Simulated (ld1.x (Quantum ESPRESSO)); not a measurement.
Which change was made? (At, TM)

```
Element                 : At
Generator               : ld1.x (Quantum ESPRESSO) 7.5
Type                    : norm-conserving Troullier–Martins (Kleinman–Bylander form)
Functional              : LDA (PZ)
Relativity              : scalar-relativistic
Frozen core             : [Kr] 4d10 4f14 5s2
Valence charge          : 23
Reference configuration : 5p6 5d10 6s1.75 6p5.25
Partial waves           : 6s (bound): rc 1.85 bohr; 5p (bound): rc 1.40 bohr; 5d (bound): rc 1.50 bohr
Local potential         : the d channel
Core correction         : none
```

Occupied shells without a wave of their own: 6p. They enter only through the test configuration that unscreens the potential.

Cutoffs, loose and tight: the cutoffs (Ry, on a coarse ladder) from which the occupation-weighted sum of valence levels, in a spherical-Bessel basis at the reference potential, stays within 10 and 1 mRy of its value at 400 Ry. They do not see the model core or the augmentation charge, which bear on the density cutoff. Test errors are all-electron minus pseudo excitation energies from the reference, over the configurations 5p6 5d10 6s2 6p5; 5p6 5d10 6s2 6p4; 5p6 5d10 6s2 6p3; 5p6 5d9 6s2 6p6; 5p6 5d10 6s1 6p5; 5p6 5d10 6s1 6p6; 5p6 5d10 6s2 6p5.3 (two spin-polarised tests are not counted in the largest error); variants that change the core or the reference have their own tests.

The base gives: outcome: generated; cutoff, loose: 80 Ry; cutoff, tight: 140 Ry; bound ghosts: s; largest test error (meV): -46.

On the changes marked as counting shells twice: ld1.x takes every shell without a wave as core, so the model core holds the marked electrons as well and exchange and correlation see them twice. This cancels in the reference configuration, but the file is broken for other ones, and its errors say nothing about a proper core correction.

(1) After one change the result is: outcome: generated; cutoff, loose: 80 Ry; cutoff, tight: 140 Ry; bound ghosts: s; largest test error (meV): -221. Which change was it?
A. reference 5p6 5d10 6s2 6p5
B. wave 5p (bound): rc 1.40 bohr becomes 5p (bound): rc 0.98 bohr
C. core correction a·sin(br)/r model core inside 1.22 bohr (6p counted twice)

## Answers

(1) A. The others give: core correction a·sin(br)/r model core inside 1.22 bohr (6p counted twice) → outcome: generated; cutoff, loose: 80 Ry; cutoff, tight: 140 Ry; bound ghosts: s; largest test error (meV): -339 | wave 5p (bound): rc 1.40 bohr becomes 5p (bound): rc 0.98 bohr → outcome: generated, misses its reference levels by 0.27 eV; cutoff, loose: 200 Ry; cutoff, tight: 300 Ry; bound ghosts: s; largest test error (meV): +861.

Timing: 4 timed runs behind this took 4.3 to 7.7 s of wall time each, on one thread (processor not recorded).
